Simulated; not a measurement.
Values are calculated unless marked as measured or tabulated.
The neptunium ion Np57+, configuration [Kr]. Code: a radial shooting solver on a logarithmic mesh with Libxc functionals. Model: non-relativistic Kohn-Sham, LB94 model potential, spin-polarised, spherical densities, point nucleus; relativity is left out, which matters for an element this heavy. Some entries of the table are withheld. Estimate them.

orbital,occ.,eigenvalue (hartree),<r^2> (bohr^2),<r> (bohr)
1s,2,-3902.445,0.0003526,0.01625
2s,2,-776.0452,0.005389,0.06785
2p,6,-755.5062,0.003953,0.05719
3s,2,-278.8806,0.03127,(1)
3p,6,-269.1035,0.02841,0.1570
3d,10,-251.2108,0.02133,0.1358
4s,2,-138.3247,0.1155,0.3208
4p,6,-133.8798,(2),0.3154

Answer. 
(1) 3s <r> (bohr): 0.1659
(2) 4p <r^2> (bohr^2): 0.1124

Time and hardware: the calculation behind this took 0.25 s on one thread (processor not recorded).
